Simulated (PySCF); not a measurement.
This PySCF input asks for the NMR shieldings of `C=C[Se][SiH2]C#CC`, C5H8SeSi; the geometry comes from GFN2-xTB.

```python
import basis_set_exchange as bse
import numpy as np
from pyscf import gto, dft
from pyscf.prop import nmr

atoms = """
C    -3.104045    0.652706    0.613187
C    -2.032812    0.112801    0.059527
Se   -1.938274   -1.706981   -0.491368
Si   -0.065648   -1.523393   -1.823211
C     1.192221   -0.542265   -0.903349
C     1.957667    0.112050   -0.238688
C     2.891175    0.892986    0.536750
H    -4.009121    0.089841    0.769660
H    -3.109318    1.682274    0.930755
H    -1.116320    0.665278   -0.097811
H    -0.431995   -0.809219   -3.048521
H     0.368156   -2.898419   -2.046251
H     2.394666    1.294533    1.419876
H     3.274595    1.718874   -0.062081
H     3.724639    0.266924    0.853959
"""
names = dict.fromkeys(["C", "Se", "Si", "H"], "pcSseg-1")
basis = {el: gto.basis.parse(bse.get_basis(n, elements=[el], fmt="nwchem")) for el, n in names.items()}
mol = gto.M(atom=atoms, basis=basis, charge=0, verbose=0)
mf = dft.RKS(mol, xc="PBE0")
mf.grids.level = 2
mf.grids.alignment = dft.numint.BLKSIZE   # the property module wants whole blocks of grid points
mf.conv_tol = 1e-9
mf.kernel()

calc = nmr.RKS(mf)   # GIAO
C = mf.mo_coeff
Co = C[:, mf.mo_occ > 0]
resp = mf.gen_response(singlet=True, hermi=2)
def vind(x):   # induced exchange potential for any number of trial vectors
    d = np.einsum("pi,xij,qj->xpq", C, 2 * x.reshape(-1, C.shape[1], Co.shape[1]), Co, optimize=True)
    return np.einsum("xpq,pi,qj->xij", resp(d - d.transpose(0, 2, 1)), C, Co, optimize=True).ravel()
mo1, _ = nmr.rhf.solve_mo1(calc, with_cphf=vind)
sigma = calc.kernel(mo1)
for i, s in enumerate(sigma):   # ppm
    w = np.linalg.eigvalsh((s + s.T) / 2)
    print("%2d %-2s iso %8.1f  s11 %8.1f  s22 %8.1f  s33 %8.1f" % (i, mol.atom_pure_symbol(i), w.mean(), *w))
```

Task: Give the expected output.

Result: 
```
 0 C  iso     61.5  s11    -57.2  s22     82.6  s33    159.2
 1 C  iso     45.3  s11    -62.6  s22     49.9  s33    148.7
 2 Se iso   1809.0  s11   1343.4  s22   1742.2  s33   2341.2
 3 Si iso    405.1  s11    368.7  s22    404.9  s33    441.8
 4 C  iso    106.7  s11     18.0  s22     32.6  s33    269.5
 5 C  iso     69.2  s11    -30.8  s22    -19.7  s33    258.2
 6 C  iso    180.9  s11    172.2  s22    172.6  s33    197.8
 7 H  iso     25.9  s11     22.2  s22     23.9  s33     31.6
 8 H  iso     25.7  s11     21.7  s22     24.5  s33     31.1
 9 H  iso     24.9  s11     20.1  s22     25.2  s33     29.3
10 H  iso     26.4  s11     21.7  s22     25.0  s33     32.5
11 H  iso     26.7  s11     22.7  s22     24.7  s33     32.8
12 H  iso     29.5  s11     24.2  s22     28.5  s33     35.9
13 H  iso     29.5  s11     24.6  s22     27.6  s33     36.4
14 H  iso     29.6  s11     24.5  s22     27.6  s33     36.6
```

These numbers come from an equivalent density-fitted implementation of the same equations, which agrees with the script to about 0.01 ppm for H and up to a few tenths of a ppm for heavy atoms, so last digits may differ.

Relativistic effects, spin–orbit coupling among them, are left out; they matter for Se and for the light atoms bonded to it.

Size and cost of the density-fitted run: 190 basis functions, 75 s wall time on 1 thread of an Arm Neoverse N1, shared host; peak memory 0.78 GiB.
